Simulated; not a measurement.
The numbers below are computed, except where a source is named.
Kinetic energies: the exact non-interacting value of the Kohn-Sham orbitals and orbital-free approximations, as 100 (|E| - |E exact|)/|E exact|, negative where the magnitude is too small. Species: At2+ [Hg] 6p3; Rf2+ [Rn] 5f14 7s2; Ba [Xe] 6s2; Rh4+ [Kr] 4d5; Ne8+ [He]. Code: a radial shooting solver on a logarithmic mesh with Libxc functionals. Model: non-relativistic Kohn-Sham, exchange-only PBE, spin-polarised, spherical densities, point nucleus. Every spin shell is full or empty, so the densities are truly spherical. Functionals are evaluated on that one density, not self-consistently.

\begin{tabular}{lrrrrr}
functional & At2+ & Rf2+ & Ba & Rh4+ & Ne8+ \\ \hline
exact (hartree) & 21264.5 & 34334.1 & 7882.72 & 4681.71 & 93.7445 \\
Thomas-Fermi & -4.51 & -4.23 & -5.15 & -5.46 & -8.65 \\
von Weizsacker & -65.31 & -67.60 & -59.95 & -56.89 & 0.00 \\
TF + vW & +30.17 & +28.17 & +34.90 & +37.65 & +91.35 \\
TF + vW/9 & -0.66 & -0.63 & -0.70 & -0.67 & +2.46 \\
TF + vW/5 & +2.42 & +2.25 & +2.86 & +3.16 & +11.35 \\
APBEK & +0.06 & +0.06 & +0.08 & +0.14 & +1.83 \\
revAPBEK & +0.19 & +0.18 & +0.25 & +0.33 & +2.73 \\
Thakkar & -0.78 & -0.84 & -0.64 & -0.52 & +2.19 \\
Ernzerhof & -0.46 & -0.45 & -0.44 & -0.37 & +6.30 \\
\end{tabular}

Time and hardware: 5 timed runs behind this took 0.1 to 0.48 s of wall time each (median 0.36 s), on one thread (processor not recorded).
